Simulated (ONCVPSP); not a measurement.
Building the ONCV potential for berkelium (Bk) (PBE, scalar-relativistic).

* Element: Bk (Z = 97)
* Generator: ONCVPSP 4.0.1
* Type: optimised norm-conserving Vanderbilt (ONCV)
* Functional: PBE
* Relativity: scalar-relativistic
* Frozen core: [Rn] 5f8
* Valence charge: 3
* Reference configuration: 6d1 7s1 (charge +1)
* Partial waves: 7s: rc 2.70 bohr, ncon 4, nbas 8, qcut 2.8 1/bohr, 2 projectors, debl 1.8 Ha; p scattering state at 0.08 Ha: rc 3.15 bohr, ncon 3, nbas 7, qcut 2.1 1/bohr, 2 projectors, debl 1.6 Ha; 6d: rc 3.35 bohr, ncon 4, nbas 9, qcut 5.4 1/bohr, 2 projectors, debl 3.4 Ha
* Local potential: polynomial inside 2.20 bohr (lpopt 5, dvloc0 4 Ha)
* Core correction: polynomial model core, fcfact 0.35

All-electron outer shells of the reference configuration (PBE, scalar-relativistic, ld1.x):

```tsv
shell	level (eV)	outermost node (bohr)	outermost maximum (bohr)
5f	-14.06	0.39	0.89
7s	-10.03	1.57	3.04
6d	-7.78	0.96	2.14
```

(1) Does the generator finish with these settings?

Results:

(1) No. ONCVPSP 4.0.1 stopped with "ERROR pspot: first pseudo wave function has node, program will stop": the optimised pseudo-wave of the first projector has a node, so the radial equation cannot be inverted for a potential. It happened in the s channel.

The ONCVPSP run behind this lasted 0.7 s of wall time on one thread (processor not recorded).
